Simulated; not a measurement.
Reactions of CH₅AlClFSi (`C[SiH2][Al]([F])[Cl]`).

Calculated with an electronic-structure code (gas phase, PBE0-D4/def2-TZVP geometries, no zero-point term in ΔE). CBS: MP2 limit from def2 TZ/QZ plus the TZ coupled-cluster correction, frozen cores. This one scheme is used for every species, atoms too. Open shells (•) are unrestricted, without spin–orbit coupling. Spin–orbit coupling would lower the free atoms: a little for Al, C, Cl, F, Si. Each species was taken in one conformer, which may not be the lowest.

```
                                                                              reaction  HF/CBS(def2) (kJ/mol)  CCSD/CBS(def2) (kJ/mol)
                   `C[SiH2][Al]([F])[Cl]` + `COBO` → `C[SiH2]BO` + `C[O][Al]([F])[Cl]`                     45                       44
`C[SiH2][Al]([F])[Cl]` + `C[B](F)[AlH2]` → `[CH3][AlH][B](C)F` + `[F][Al]([SiH3])[Cl]`                     -2                       -5
                         `C[SiH2][Al]([F])[Cl]` + CH₄ → `C[SiH2][Al]([CH3])[Cl]` + H–F                    214                      194
           `C[SiH2][Al]([F])[Cl]` + `C=C(F)SC` → `[F][Al]([SiH3])[Cl]` + `C/C=C(\F)SC`                     23                       27
        `C[SiH2][Al]([F])[Cl]` + `FC[SiH3]` → `F[CH]([SiH3])[Al]([F])[Cl]` + `C[SiH3]`                     20                       19
                 `C[SiH2][Al]([F])[Cl]` + `O[Si]O` → `CO[Si]O` + `[F][Al]([SiH3])[Cl]`                     79                       94
                            `C[SiH2][Al]([F])[Cl]` + H–F → `C[SiH2][Al]([F])[F]` + HCl                    -27                      -22
                 `C[SiH2][Al]([F])[Cl]` + `N=C=O` → `O=C=[N][Al]([F])[Cl]` + `C[SiH3]`                   -159                     -133
                    `C[SiH2][Al]([F])[Cl]` → `[CH2]` (triplet) + `[F][Al]([SiH3])[Cl]`                    322                      462
                             `C[SiH2][Al]([F])[Cl]` → Al• + C• + Cl• + F• + 5 H• + Si•                   2693                     3464
```

(1) Give the CCSD(T)/CBS values in the same order. (An estimate is asked.)

Largest T1 diagnostic: 0.018, for Al•.

Results:

(1) Computed: 46, -5, 191, 27, 18, 95, -20, -129, 473, 3506 kJ/mol.

Wall times of runs on species here (2 to 13 atoms): PBE0-D4/def2-TZVP relaxation (22 runs), 0.65 s to 3.7 min each on 2 to 4 threads, plus one NVIDIA H100 GPU for one of the runs; PBE0-D4/def2-TZVP vibrational analysis (17 runs), 1.2 s to 2.9 min each on 2 to 4 threads. They ran on various AMD EPYC, Arm Neoverse and Intel Xeon processors (where recorded). Some hosts and some GPUs were shared with other jobs. The program was a development build.
